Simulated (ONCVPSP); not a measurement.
**neodymium ONCV: all-electron and pseudo phase curves**

Nd, optimised norm-conserving Vanderbilt (ONCV), made with ONCVPSP 4.0.1 (PBE, scalar-relativistic). Core [Kr], reference 4d10 4f4 5s2 5p6 6s1 6p1. Waves: 5s+6s: rc 2.25 bohr, ncon 4, nbas 9, qcut 4.7 1/bohr, 2 projectors; 5p+6p: rc 2.35 bohr, ncon 3, nbas 6, qcut 7 1/bohr, 2 projectors; 4d: rc 1.00 bohr, ncon 4, nbas 9, qcut 17.8 1/bohr, 2 projectors, debl 0.7 Ha; 4f: rc 1.40 bohr, ncon 5, nbas 10, qcut 9.9 1/bohr, 1 projector. Local part: polynomial inside 0.85 bohr (lpopt 5, dvloc0 0 Ha). Core correction: Teter function, fcfact 2, rcfact 1.15.

In the d channel the program set the typed energies aside and used -4.331, 0.250 Ha.

The phase is arctan(r·R′/R) of the radial function R(r), unwrapped; energies in Ha, scanned from -6 to 5 Ha. A pole is an energy at which the radial function vanishes at the test radius. The pseudo phase is shifted by a multiple of π to meet the all-electron one at the reference energy, and phase errors are pseudo minus all-electron; the curves can meet again beyond the range given. Levels narrower than the energy grid can be missing from the lists of poles. Where the grid stepped over a known ghost or core level, its pole and its step of π were put in at the level’s energy.

```tsv
channel	radius (bohr)	reference energy (Ha)	poles, all-electron	poles, pseudo	unbroken range about the reference energy with phases within 0.05 rad	phase error 1 Ha above the reference energy (rad)
s	2.28	-0.15	-1.23, 3.89	-1.23, 3.40	below 3.6	-0.010
p	2.38	-0.07	-0.43, 4.25	-4.02, -0.43, 4.17	above -4.0	-0.000
d	1.02	-4.33	-2.35	-2.35	the whole range	+0.000
f	1.42	-0.11	0.61	0.64	below 1.5	+0.020
```

Note: ghosts flagged at negative energy: s at -347.2 eV, p at -109.4 eV; no localised positive-energy state flagged. A true bound ghost makes a file unfit for plane-wave use.

Phases in the d channel:

| E (Ha) | all-electron | pseudo |
| --- | --- | --- |
| -5.96 | -0.270 | -0.270 |
| -5.68 | -0.538 | -0.537 |
| -5.40 | -0.766 | -0.766 |
| -5.12 | -0.948 | -0.947 |
| -4.84 | -1.087 | -1.087 |
| -4.56 | -1.194 | -1.194 |
| -4.28 | -1.278 | -1.277 |
| -4.00 | -1.344 | -1.344 |
| -3.72 | -1.399 | -1.399 |
| -3.44 | -1.445 | -1.445 |
| -3.16 | -1.483 | -1.483 |
| -2.88 | -1.517 | -1.517 |
| -2.60 | -1.547 | -1.547 |
| -2.32 | -1.573 | -1.573 |
| -2.04 | -1.598 | -1.598 |
| -1.76 | -1.620 | -1.620 |
| -1.48 | -1.641 | -1.641 |
| -1.20 | -1.661 | -1.661 |
| -0.92 | -1.680 | -1.680 |
| -0.64 | -1.698 | -1.698 |
| -0.36 | -1.717 | -1.717 |
| -0.08 | -1.735 | -1.735 |
| 0.20 | -1.753 | -1.753 |
| 0.48 | -1.772 | -1.772 |
| 0.76 | -1.790 | -1.790 |
| 1.04 | -1.810 | -1.810 |
| 1.32 | -1.831 | -1.831 |
| 1.60 | -1.853 | -1.853 |
| 1.88 | -1.876 | -1.876 |
| 2.16 | -1.901 | -1.901 |
| 2.44 | -1.928 | -1.928 |
| 2.72 | -1.958 | -1.958 |
| 3.00 | -1.991 | -1.991 |
| 3.28 | -2.028 | -2.028 |
| 3.56 | -2.071 | -2.070 |
| 3.84 | -2.119 | -2.119 |
| 4.12 | -2.174 | -2.174 |
| 4.40 | -2.239 | -2.239 |
| 4.68 | -2.315 | -2.315 |
| 4.96 | -2.406 | -2.405 |

Timing: the ONCVPSP run behind this took 6 s on one thread (processor not recorded).
